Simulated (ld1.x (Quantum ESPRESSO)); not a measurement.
## U: RRKJ pseudisation with LDA (PZ), fully relativistic reference atom.

Input for ld1.x (Quantum ESPRESSO) 7.5:

```
&input
   title='U', zed=92., rel=2, dft='PZ', iswitch=3,
   config='[Rn] 5f3 6d1 7s1.5 7p0.5', rel_dist='average',
   nld=7, rlderiv=3.75, eminld=-4.0, emaxld=5.0, deld=0.02
 /
 &inputp
   pseudotype=2, tm=.false., lloc=-2, rcloc=2.05,
   nlcc=.false.,
   file_pseudopw='U.UPF', file_wfcaegen='ae.wfc', file_wfcncgen='nc.wfc', file_beta='beta', file_chi='chi'
 /
4
7S  1  0   1.50   0.00  3.45  3.45  0.0
6P  2  1   6.00   0.00  2.70  2.70  0.0
6D  3  2   1.00   0.00  3.45  3.45  0.0
5F  4  3   3.00   0.00  1.30  1.30  0.0
 &test
   configts(1)='5f3 6p6 6d1 7s1.5 7p0.5'
 /
```

Command:

```bash
ld1.x < U.in > U.out
```

The program printed (shortened: banner, matrices, multipoles, cross overlaps and the repeated all-electron block are left out):

```
[... start of the log left out ...]

     --------------------- Generating NC pseudopotential ---------------------

      Generating local potential from pseudized AE potential:
      Matching radius rcloc =   2.0500
      Enforcing V''(0)=0 (lloc=-2)

      Local pseudo, rcloc= 2.071 Estimated cut-off energy=     7.46 Ry

     Fully relativistic calculation: |psi|^2

     Wfc 7S LC norm =  0.99996166 SC norm =  0.00003683 missing  0.00000150

     Wfc 6P LC norm =  0.99976662 SC norm =  0.00023336 missing  0.00000001

     Wfc 6P LC norm =  0.99982227 SC norm =  0.00017761 missing  0.00000011

     Wfc 6D LC norm =  0.99993376 SC norm =  0.00006622 missing  0.00000002

     Wfc 6D LC norm =  0.99994199 SC norm =  0.00005556 missing  0.00000245

     Wfc 5F LC norm =  0.99970477 SC norm =  0.00029523 missing  0.00000000

     Wfc 5F LC norm =  0.99972034 SC norm =  0.00027939 missing  0.00000028
     Message from routine compute phi:
     negative determinant

      ld=   0.005013 f2ae -0.250569 faenor  0.364384
           0        1292        1291   99.804315408725273

 %%%%%%%%%%%%%%%%%%%%%%%%%%%%%%%%%%%%%%%%%%%%%%%%%%%%%%%%%%%%%%%%%%%%%%%%%%%%%%
     Error in routine compute_chi (1):
     n is too large
 %%%%%%%%%%%%%%%%%%%%%%%%%%%%%%%%%%%%%%%%%%%%%%%%%%%%%%%%%%%%%%%%%%%%%%%%%%%%%%

     stopping ...
```

The run stopped because the Bessel-function wave could not be built (negative determinant in compute_phi), and the routine for χ then failed on it.

The run took about 0.19 s on one core of a shared server CPU.
